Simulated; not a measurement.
Values are calculated unless marked as measured or tabulated.
Correlation energies from several functionals, in hartree. Species: Fr+ [Rn]; K4+ [Ne] 3s2 3p3. Level of theory: non-relativistic Kohn-Sham, exchange-only PBE, spin-polarised, spherical densities, point nucleus (a radial shooting solver on a logarithmic mesh with Libxc functionals). Every spin shell is full or empty, so the densities are truly spherical. Functionals are evaluated on that one density, not self-consistently.

functional      Fr+       K4+
PW92        -9.0584   -1.2613
VWN5        -9.0942   -1.2678
PBE         -5.3586  -0.57245
PBEsol      -5.9913  -0.67426
LYP         -4.6941  -0.63283
P86         -6.0217  -0.65866
AM05        -8.5466   -1.1446
OP (B88)    -4.6071  -0.60514
TPSS        -5.3563  -0.57893
SCAN        -5.3805  -0.57388
r2SCAN      -5.4012  -0.57967
Tao-Mo      -5.2403  -0.52688

Cost: of two timed runs behind this, the shorter took 0.18 s of wall time and the longer 0.43 s, on one thread (processor not recorded).
